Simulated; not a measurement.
Program: an electronic-structure code.

The input (input.yaml):

```yaml
crystal:
  periodic: [false, false, false]
  atoms:
    - { symbol: C, position_ang: [-2.248493, -1.816688, 0.9493] }
    - { symbol: "N", position_ang: [-1.513717, -1.436549, -0.022922] }
    - { symbol: Si, position_ang: [0.217197, -1.082288, 0.166495] }
    - { symbol: B, position_ang: [0.512749, 0.923781, -0.121938] }
    - { symbol: C, position_ang: [1.520341, 1.511303, -1.185706] }
    - { symbol: O, position_ang: [-0.241408, 1.716309, 0.702419] }
    - { symbol: H, position_ang: [-3.330761, -1.991634, 0.78778] }
    - { symbol: H, position_ang: [-1.893214, -2.001151, 1.988632] }
    - { symbol: H, position_ang: [0.930769, -1.908342, -0.867018] }
    - { symbol: H, position_ang: [0.740389, -1.514435, 1.52578] }
    - { symbol: H, position_ang: [2.536468, 1.100712, -1.032643] }
    - { symbol: H, position_ang: [1.59719, 2.616029, -1.191488] }
    - { symbol: H, position_ang: [1.227503, 1.185787, -2.202274] }
    - { symbol: H, position_ang: [-0.067913, 2.667965, 0.532281] }
basis:
  gaussian: { orbitals: "6-31G*" }
hamiltonian:
  xc: pbe
  dispersion: d4
neb:
  order_check: false
  images: 7
  f_tol: 0.03
  max_iterations: 8
  initial_path: idpp
  optimiser: quickmin
  climbing: immediate
  final_atoms:
    - { symbol: C, position_ang: [-2.23171225, -1.5871941, 0.98371637] }
    - { symbol: "N", position_ang: [-1.25491754, -0.77073267, 1.06690911] }
    - { symbol: Si, position_ang: [0.36689926, -0.97333766, 0.32088156] }
    - { symbol: B, position_ang: [0.58933927, 0.96858446, -0.30366781] }
    - { symbol: C, position_ang: [1.68078348, 1.58280923, -1.2537725] }
    - { symbol: O, position_ang: [-0.37524333, 1.76300403, 0.24593388] }
    - { symbol: H, position_ang: [-3.21195786, -1.32810693, 1.42814755] }
    - { symbol: H, position_ang: [-2.18468987, -2.57935702, 0.48528765] }
    - { symbol: H, position_ang: [0.39442606, -2.10893873, -0.67693535] }
    - { symbol: H, position_ang: [1.29374144, -1.34965854, 1.44650705] }
    - { symbol: H, position_ang: [2.69993751, 1.36029943, -0.88528411] }
    - { symbol: H, position_ang: [1.57961811, 2.67568622, -1.36760975] }
    - { symbol: H, position_ang: [1.62363577, 1.1210928, -2.25814568] }
    - { symbol: H, position_ang: [-0.98276003, 1.1966485, 0.79673003] }
```

Run as:

```bash
$ dft run input.yaml --threads 2 --pin off --max-ram 3072MiB --backend cpu --events-out ev --progress --plain --runs-dir out
```

**Question.** Does this input run?

**Answer.** The program refused the input.

```
Error: YAML parse error: error: line 29 column 14: unknown variant `quickmin`, expected one of quadratic_models, fire, lbfgs
  --> <input>:29:14
   |
27 |   max_iterations: 8
28 |   initial_path: idpp
29 |   optimiser: quickmin
   |              ^ unknown variant `quickmin`, expected one of quadratic_models, fire, lbfgs
30 |   climbing: immediate
31 |   final_atoms:
```

The PBE-D4/6-31G* path search behind this (14 atoms in its input) lasted 0.02 s of wall time on 2 threads of Arm Neoverse V1. The host was shared, so the time is rough. The program was a development build.
